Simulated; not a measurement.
Cost and result up the ladder for S-phenylthianthrenium hydroxide, `[OH-].c1ccc([S+]2c3ccccc3Sc3ccccc32)cc1` (35 atoms). The state is a singlet with charge 0. Geometry: PBE-D4/def2-SVP.

The program on 2 threads of AMD EPYC 7R13 on a shared host and a share (18 GiB) of an NVIDIA H100 80GB HBM3. Times are rough, and most runs start from the orbitals of an earlier one. PBE0-D4/def2-TZVP serves as the yardstick here, not as an exact answer. Differences are given only for rows in sets of like size (and for xTB, whose basis is part of the method), since another set adds its own error. Binding counts from free atoms at the same level (O triplet, H doublet, C triplet, S triplet; other spins of the atoms weren't run), without zero-point energy or a counterpoise term.

HSE06 is defined as in plane-wave codes, on full-range PBE exchange. Correlated methods freeze 29 core orbitals. The rows differ in basis, and correlated rows in double-zeta sets carry the largest basis error. Single mean-field runs in def2-TZVP are fitted with def2-universal-jkfit.

Correlated methods converge slowly with the basis, most of all in double-zeta sets.

```tsv
level	functions	wall time	binding energy per atom (eV)	difference from PBE0-D4/def2-TZVP (eV)	remarks
PBE-D4/def2-SVP	372	7 s	5.29	–	–
HSE06-D4/def2-TZVP	747	7.5 s	5.10	0.00	–
LDA (SPW92)/def2-TZVP	747	8 s	5.85	0.76	–
PBE0-D4/def2-SVP	372	8.5 s	5.16	–	–
PBE-D4/def2-TZVP	747	10 s	5.22	0.13	–
r2SCAN-D4/def2-TZVP (with forces)	747	10 s	5.04	-0.05	–
PBE0-D4/def2-TZVP	747	11 s	5.09	0.00	–
revPBE-D4/def2-TZVP (with forces)	747	12 s	5.09	0.00	–
MP2/def2-SVP	372	20 s	4.92	–	restricted SCF unstable
```
